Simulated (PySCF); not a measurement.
Intended: HCl, charge +1, doublet, at a GFN2-xTB geometry (a state made from the parent by changing its charge; the spin is typed, not shown lowest), TPSS/3-21G (PySCF).

Input for PySCF:
```python
from pyscf import gto, scf, dft

mol = gto.Mole()
mol.atom = '''
    Cl   -0.00000000   -0.00000000   -0.07393369
    H     0.00000000    0.00000000    1.25687273
'''
mol.basis = '3-21g'
mol.spin = 1
mol.verbose = 4
mol.build()

mf = dft.UKS(mol)
mf.xc = 'tpss'
mf.kernel()
```

It wrote (shortened):

```
Traceback (most recent call last):
  File "input.py", line 11, in <module>
  File "site-packages/pyscf/gto/mole.py", line 2604, in build
  File "site-packages/pyscf/gto/mole.py", line 2392, in nelec
RuntimeError: Electron number 18 and spin 1 are not consistent
Note mol.spin = 2S = Nalpha - Nbeta, not 2S+1
```

Q: Why isn't this the intended calculation, and what should change?

A: The charge was left out. The program stops before any SCF cycle: `RuntimeError: Electron number 18 and spin 1 are not consistent`. Mend: charge=1.
```diff
 mol.basis = '3-21g'
+mol.charge = 1
 mol.spin = 1
```
The mended run converges to -458.12198 Eh.
